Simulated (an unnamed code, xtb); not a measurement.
One start relaxed at several levels (xtb for GFN2-xTB, else the unnamed code in def2-TZVP; correlated levels with the program's default frozen cores; the unnamed code runs unrestricted): [OH2]+, start shape: bent 150.

```xyz
3

O     -0.0523    -0.1108    -0.1166
H     -0.0238     0.7517    -0.5809
H      0.0761    -0.6410     0.6974
```
Charge +1, spin multiplicity 2.

Bonds are judged by distance (1.2 times the sum of covalent radii, 1.32 for bridging hydrogen, 1.5 where pieces are held stiffly; atoms across a flat four-ring of two O, N, S or halogen bridges, and doubly bridged s-block atoms, are not joined).

The multiplicity alone is fixed; the levels may sit in different spatial states.

| level | first stationary point | lowering from it (kcal/mol) | final structure | point group | O–H bonds (Å) | lowest mode (cm⁻¹) | rough cost (core-s, shared machine) |
|---|---|---|---|---|---|---|---|
| GFN2-xTB | minimum | 0.0 | same bonds, bent, 121° | C2v | 1.005 | 1010 | - |
| HF | minimum | 0.0 | same bonds, bent, 112° | C2v | 0.983 | 1520 | 2 |
| MP2 | minimum | 0.0 | same bonds, bent, 110° | C2v | 1.002 | 1450 | 5 |
| CCSD(T) | minimum | 0.0 | same bonds, bent, 110° | C2v | 1.005 | 1456 | 30 |

GFN2-xTB: This xTB method has no spin polarisation; the multiplicity only sets the occupations.
HF: At the end point <S²> = 0.76.
MP2, CCSD(T): At the end point <S²> of the reference = 0.76.
